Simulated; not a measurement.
PBE against PBE0 for C2H7AlO (SMILES C[O][AlH][CH3]), multiplicity 1. Each level is taken at its own relaxed geometries (where no basis is named, def2-TZVP; correlated levels with the program's default frozen cores; DFT functionals carry a dispersion term only where D3 is named).

The structure compared is the lowest at PBE0 among those that both levels reach and that pass the checks made (modes over 15 cm⁻¹, clear bonding, no singlet with degenerate open orbitals and, where defined, T1 under 0.022 for singlets or 0.03 for open shells and <S²> within 0.1 of the pure value). Its geometry at PBE0:

```xyz
11

C      0.1607     0.0967     2.2273
O      0.4267     0.0675     0.8568
Al    -0.5481    -0.0557    -0.5202
C      0.3182    -0.0526    -2.2580
H      0.6690    -0.7339     2.7292
H     -0.9116     0.0223     2.4516
H      0.5334     1.0291     2.6654
H     -2.1177    -0.1665    -0.2947
H     -0.0388     0.7795    -2.8735
H      0.0892    -0.9684    -2.8127
H      1.4040     0.0299    -2.1742
```
Charge 0, spin multiplicity 1.

```csv
quantity,PBE,PBE0,MP2,PBE − PBE0
Cs saddle (mode on H atoms) above the Cs minimum (kcal/mol),0.1,0.1,0.1,0.0
"C[O][AlH][CH3] (Cs) above C[O][AlH][CH3] (Cs) [another conformation, C–Al–O–C torsions 0° against 180°] (kcal/mol)",0.5,0.5,0.4,0.0
mean Al–H bond (Å),1.600,1.590,1.582,+0.010
mean C–Al bond (Å),1.953,1.942,1.947,+0.011
mean C–H bond (Å),1.102,1.095,1.093,+0.007
mean O–Al bond (Å),1.711,1.692,1.701,+0.019
mean O–C bond (Å),1.413,1.396,1.411,+0.017
highest mode (cm⁻¹),3059,3137,3167,-79
harmonic zero-point energy (kcal/mol),51.21,52.80,53.52,-1.59
```

Energy differences are electronic, without zero-point terms. The ab initio and DFT runs are restricted. MP2 started from a stationary point reached with PBE0/def2-TZVP. Only some starts were tried; other isomers or loose complexes may lie lower. Modes are matched by rank, not by symmetry. 

PBE0 is itself an approximate functional, so these are differences between two approximations. Differences are taken before rounding.
Bonds are judged by distance (1.2 times the sum of covalent radii, 1.32 for bridging hydrogen, 1.5 where pieces are held stiffly; atoms across a flat four-ring of two O, N, S or halogen bridges, and doubly bridged s-block atoms, are not joined).
